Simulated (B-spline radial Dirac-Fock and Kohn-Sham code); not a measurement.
Cross section and asymmetry of the 5s subshell of Th⁺

System: the Th⁺ ion, [Rn] 6d1 7s2. The computed 5s threshold is 315.4 eV; without correlation, outer thresholds are uncertain by 1 to 2 eV. With an open shell the threshold is an average over the terms of the final ion.

The run's input, task.json:

```json
{"items": [{
  "Z": 90,
  "q": 1,
  "cfg": [[1, 0, 2], [2, 0, 2], [2, 1, 6], [3, 0, 2], [3, 1, 6], [3, 2, 10], [4, 0, 2], [4, 1, 6], [4, 2, 10], [4, 3, 14], [5, 0, 2], [5, 1, 6], [5, 2, 10], [6, 0, 2], [6, 1, 6], [6, 2, 1], [7, 0, 2]],
  "A": 232,
  "rrms": 5.7848,
  "do": ["binding", "quiet", "photo", "scan"],
  "hv": [49.3, 60, 63.3, 104.0, 200, 348.0, 887.0, 1000, 1690.0, 2000, 7810.0, 9251.7, 12000, 15000, 80000, 91000.0]
}]}
```

Launch: `python xray_run.py task.json out`

Model: the independent-particle Dirac-Slater model, thresholds from Dirac-Fock. Program: an atomic code on a B-spline grid. Interchannel coupling and autoionising resonances are not included, so magnitudes near threshold are approximate.

Q: How do σ and β run from threshold to 400 eV kinetic energy?

A: The cross section shows no minimum in this range. It is largest at the lowest energy, 0.0559 Mb. β ranges from 0.52 (at 1.5 eV) to 1.48.

```csv
kinetic energy (eV),σ (Mb),β
1.5,0.0559,0.52
1.9,0.0557,0.52
2.3,0.0555,0.52
2.9,0.0553,0.53
3.7,0.0550,0.54
4.6,0.0547,0.54
5.7,0.0543,0.55
7.2,0.0539,0.56
9.0,0.0535,0.58
11.2,0.0532,0.59
14.0,0.0529,0.61
17.5,0.0526,0.64
21.9,0.0522,0.66
27.4,0.0520,0.69
34.2,0.0517,0.74
42.8,0.0511,0.79
53.5,0.0500,0.84
66.9,0.0485,0.90
83.7,0.0469,0.97
104.7,0.0452,1.04
130.9,0.0430,1.12
163.6,0.0404,1.20
204.6,0.0375,1.27
255.8,0.0341,1.35
319.9,0.0304,1.42
400.0,0.0265,1.48
```
